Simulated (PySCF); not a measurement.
H$_{8}$LiO$_{4}$, doublet, geometry from GFN2-xTB of the parent state (such geometries of metal compounds can be far from the true shape) (a state made from the parent by changing its charge; the spin is typed, not shown lowest); M062X/3-21G run with PySCF.

Here is a job for PySCF.
```python
from pyscf import gto, scf, dft

mol = gto.M(
    atom='''
Li   -0.000000   -0.000000    0.000000
O     1.564741   -0.337639   -0.978859
H     1.817439    0.064813   -1.812666
H     2.295876   -0.912095   -0.741082
O     0.452575    0.320102    1.792566
H     1.152566    0.882117    2.132048
H     0.050019   -0.081047    2.565925
O    -0.874468    1.501844   -0.707354
H    -1.377065    1.561049   -1.522822
H    -0.943360    2.368963   -0.301872
O    -1.142848   -1.484307   -0.106352
H    -2.071378   -1.531070    0.131856
H    -0.924098   -2.352729   -0.451387
''',
    basis='3-21g',
    charge=0,
    spin=1,
    verbose=3,
)

mf = dft.UKS(mol)
mf.xc = 'm062x'
mf.kernel()
mf.analyze()
```

Output, abridged:

```
converged SCF energy = -311.359587275971  <S^2> = 0.75460978  2S+1 = 2.0046045
**** MO energy ****
                             alpha | beta                alpha | beta
MO #1   energy= -19.554650809333   | -19.5532740037035  occ= 1 | 1
MO #2   energy= -19.554261498662   | -19.5528847062599  occ= 1 | 1
MO #3   energy= -19.5532448945076  | -19.5518337485541  occ= 1 | 1
MO #4   energy= -19.5531072994472  | -19.5516947520557  occ= 1 | 1
MO #5   energy= -1.96186484708044  | -1.96101845847604  occ= 1 | 1
MO #6   energy= -1.14948594329944  | -1.14524130228522  occ= 1 | 1
MO #7   energy= -1.14778143908748  | -1.14346745862616  occ= 1 | 1
MO #8   energy= -1.14681196674536  | -1.14241048955271  occ= 1 | 1
MO #9   energy= -1.14633887974026  | -1.14190037404989  occ= 1 | 1
MO #10  energy= -0.614031280612623 | -0.613364985600143 occ= 1 | 1
MO #11  energy= -0.611115535453852 | -0.610404715938456 occ= 1 | 1
MO #12  energy= -0.610542647239347 | -0.609816958593994 occ= 1 | 1
MO #13  energy= -0.609266593764094 | -0.608563539115408 occ= 1 | 1
MO #14  energy= -0.493337316479963 | -0.491929836924509 occ= 1 | 1
MO #15  energy= -0.473366045649422 | -0.47248198072648  occ= 1 | 1
MO #16  energy= -0.472638193980328 | -0.471729245540697 occ= 1 | 1
MO #17  energy= -0.472168702155438 | -0.471261300115622 occ= 1 | 1
MO #18  energy= -0.396393565204256 | -0.394343843644639 occ= 1 | 1
MO #19  energy= -0.389124524953149 | -0.386861987338434 occ= 1 | 1
MO #20  energy= -0.3887427489675   | -0.386538752001658 occ= 1 | 1
MO #21  energy= -0.38704201817694  | -0.383884866885749 occ= 1 | 1
MO #22  energy= -0.0587547264479271 | -0.0804587606042557 occ= 1 | 0
MO #23  energy= 0.0252645109119396 | -0.0669858112787501 occ= 0 | 0
MO #24  energy= 0.0258593949706646 | -0.066682112439501 occ= 0 | 0
MO #25  energy= 0.0259784658542817 | -0.0665385517947274 occ= 0 | 0
MO #26  energy= 0.199523470019821  | 0.172307028515572  occ= 0 | 0
MO #27  energy= 0.199675767352093  | 0.172507283408952  occ= 0 | 0
MO #28  energy= 0.201865905220363  | 0.174401823342176  occ= 0 | 0
MO #29  energy= 0.243518024291048  | 0.207532866093918  occ= 0 | 0
MO #30  energy= 0.256914690560686  | 0.220006814533811  occ= 0 | 0

To work with the spin densities directly, `use mulliken_meta_spin()` only printing them here.

 ** Mulliken spin pop alpha/beta on meta-lowdin orthogonal AOs **
 ** Mulliken Spin Density (per atom)  **
spin density of  0 Li =      0.69893
spin density of  1 O =      0.05633
spin density of  2 H =      0.01022
spin density of  3 H =      0.01082
spin density of  4 O =      0.05492
spin density of  5 H =      0.00944
spin density of  6 H =      0.00920
spin density of  7 O =      0.05478
spin density of  8 H =      0.00948
spin density of  9 H =      0.00869
spin density of  10 O =      0.05628
spin density of  11 H =      0.01045
spin density of  12 H =      0.01046
 ** Mulliken pop alpha/beta on meta-lowdin orthogonal AOs **
 ** Mulliken atomic charges   ( Nelec_alpha | Nelec_beta ) **
charge of  0Li =     -0.09586  (     1.89740      1.19846 )
charge of  1O =     -0.57351  (     4.31492      4.25859 )
charge of  2H =      0.29864  (     0.35579      0.34557 )
charge of  3H =      0.29712  (     0.35685      0.34603 )
charge of  4O =     -0.57280  (     4.31386      4.25894 )
charge of  5H =      0.29830  (     0.35557      0.34613 )
charge of  6H =      0.29981  (     0.35470      0.34549 )
charge of  7O =     -0.57262  (     4.31370      4.25892 )
charge of  8H =      0.29860  (     0.35544      0.34596 )
charge of  9H =      0.29996  (     0.35436      0.34567 )
charge of  10O =     -0.57359  (     4.31493      4.25866 )
charge of  11H =      0.29707  (     0.35669      0.34624 )
charge of  12H =      0.29888  (     0.35579      0.34533 )
Dipole moment(X, Y, Z, Debye): -0.07225,  0.23625,  0.09447
```
